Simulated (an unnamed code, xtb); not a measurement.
One start relaxed at several levels (xtb for GFN2-xTB, else the unnamed code in def2-TZVP; correlated levels with the program's default frozen cores; the unnamed code runs restricted): C3H4O, drawn as OC1=CC1.

```xyz
8

O      0.0211     0.8207    -1.6965
C      0.7034    -0.4532     0.5757
C     -0.6589    -0.2045     0.7530
C      0.0285     0.2117    -0.4493
H     -0.8372     1.2109    -2.0645
H      0.9410    -1.5131     0.3505
H      1.3621     0.1997     1.1843
H     -1.5601    -0.2720     1.3467
```
Charge 0, spin multiplicity 1.

MP2 started from a stationary point reached with PBE0-D3(BJ)/def2-TZVP. Bonds are judged by distance (1.2 times the sum of covalent radii, 1.32 for bridging hydrogen, 1.5 where pieces are held stiffly; atoms across a flat four-ring of two O, N, S or halogen bridges, and doubly bridged s-block atoms, are not joined).

| level | first stationary point | lowering from it (kcal/mol) | final structure | point group | C–C bonds (Å) | C–O bonds (Å) | C–H bonds (Å) | lowest mode (cm⁻¹) | rough cost (core-s, shared machine) |
|---|---|---|---|---|---|---|---|---|---|
| GFN2-xTB | minimum | 0.0 | same bonds | Cs | 1.299 to 1.517 | 1.330 | 1.060 to 1.086 | 355 | - |
| PBE0-D3(BJ) | minimum | 0.0 | same bonds | Cs | 1.289 to 1.529 | 1.326 | 1.074 to 1.093 | 349 | 100 |
| MP2 | minimum | 0.0 | same bonds | Cs | ___ | ___ | ___ | ___ | 300 (from a pre-relaxed start) |

### Question
Estimate the withheld MP2 entries.

### Answer

- MP2, C–C bonds (Å): 1.298 to 1.544
- MP2, C–O bonds (Å): 1.337
- MP2, C–H bonds (Å): 1.074 to 1.089
- MP2, lowest mode (cm⁻¹): 335

GFN2-xTB: Another start of this set ends 37.7 kcal/mol lower at this level (CC=C=O; Cs).
PBE0-D3(BJ): Another start of this set ends 41.8 kcal/mol lower at this level (CC=C=O; Cs).
MP2: Another start of this set ends 43.5 kcal/mol lower at this level (CC=C=O; Cs).
